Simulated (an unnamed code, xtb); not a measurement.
One start relaxed at several levels (xtb for GFN2-xTB, else the unnamed code in def2-TZVP; the unnamed code runs unrestricted): [Ti(OH)4]+, ligands placed rigidly round Ti1: square pyramidal cap.

```xyz
9

Ti     0.1374     0.5046     0.5524
O     -0.1700     1.1766    -1.0044
H     -0.5048     1.9560    -1.4509
O     -1.5745     0.2962     0.4591
H     -2.0867    -0.4849     0.2294
O     -0.0067    -1.1385     1.1107
H      0.4399    -1.8866     0.7016
O      1.4078    -0.2488    -0.3678
H      2.3574    -0.1749    -0.2301
```
Charge +1, spin multiplicity 2.

Bonds are judged by distance (1.2 times the sum of covalent radii, 1.32 for bridging hydrogen, 1.5 where pieces are held stiffly; atoms across a flat four-ring of two O, N, S or halogen bridges, and doubly bridged s-block atoms, are not joined).

The multiplicity alone is fixed; the levels may sit in different spatial states.

| level | first stationary point | lowering from it (kcal/mol) | final structure | point group | O–Ti bonds (Å) | O–H bonds (Å) | lowest mode (cm⁻¹) | rough cost (core-s, shared machine) |
|---|---|---|---|---|---|---|---|---|
| GFN2-xTB | minimum | 0.0 | same bonds, tetrahedral | Td | 1.719 | 0.965 | 129 | - |
| PBE | minimum | 0.0 | same bonds, four-coordinate with largest angles of 119° and 116° | C2 | 1.748 to 1.902 | 0.974 to 0.984 | 134 | 500 |
| PBE0 | minimum | 0.0 | ? | ? | ? | ? | ? | 600 |

Q: Estimate the withheld PBE0 entries.

A: 
- PBE0, final structure: same bonds, four-coordinate with largest angles of 118° and 114°
- PBE0, point group: Cs
- PBE0, O–Ti bonds (Å): 1.722 to 1.879
- PBE0, O–H bonds (Å): 0.962 to 0.971
- PBE0, lowest mode (cm⁻¹): 116

The multiplicity was held at 2; other spin states were not compared, and one may lie lower.
GFN2-xTB: This xTB method has no spin polarisation; the multiplicity only sets the occupations.
PBE: At the end point <S²> = 0.76.
PBE0: Another start of this set ends 1.78 kcal/mol lower at this level (four-coordinate with largest angles of 119° and 116°; that end against this one: sorted bond angles differing by up to 15°; C2).
PBE0: At the end point <S²> = 0.78.
